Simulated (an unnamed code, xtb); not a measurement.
Species: dibromo(dimethyl)germane, C2H6Br2Ge (charge 0, singlet). SMILES: [Br][Ge]([CH3])([CH3])[Br]

Atoms: C1, Ge2, C3, Br4, Br5, H6, H7, H8, H9, H10, H11. Bonds: C1-Ge2, C1-H6, C1-H7, C1-H8, Ge2-C3, Ge2-Br4, Ge2-Br5, C3-H9, C3-H10, C3-H11.

Optimised bond lengths (Å) and angles (degrees) at several levels: GFN-FF with xtb; GFN1-xTB with xtb; GFN2-xTB with xtb; HF/def2-TZVP with the unnamed code; r2SCAN/def2-TZVP with the unnamed code; B3LYP-D3(BJ)/def2-TZVP with the unnamed code; PBE0/def2-TZVP with the unnamed code.

```csv
coordinate,GFN-FF,GFN1-xTB,GFN2-xTB,HF/def2-TZVP,r2SCAN/def2-TZVP,B3LYP-D3(BJ)/def2-TZVP,PBE0/def2-TZVP
C1-Ge2,1.939,1.948,1.998,1.945,1.939,1.950,1.939
C1-H6,1.086,1.089,1.086,1.083,1.091,1.090,1.091
C1-H7,1.085,1.090,1.088,1.081,1.089,1.088,1.089
Ge2-C3,1.939,1.948,1.997,1.945,1.939,1.950,1.939
Ge2-Br4,2.301,2.329,2.329,2.325,…,2.336,2.317
Ge2-C1-H6,109.9,111.1,109.8,109.7,…,109.3,109.5
H6-C1-H7,109.1,107.7,108.8,109.1,109.4,109.5,109.4
H6-C1-H8,109.2,107.8,109.1,109.3,…,109.9,109.7
C1-Ge2-C3,105.1,115.6,118.1,116.6,…,117.0,117.0
C1-Ge2-Br4,108.4,108.5,107.7,108.1,108.0,107.9,108.0
```

Question: Fill in the missing entries.

Answer: 
- Ge2-Br4, r2SCAN/def2-TZVP: 2.320
- Ge2-C1-H6, r2SCAN/def2-TZVP: 109.4
- H6-C1-H8, r2SCAN/def2-TZVP: 109.8
- C1-Ge2-C3, r2SCAN/def2-TZVP: 116.9
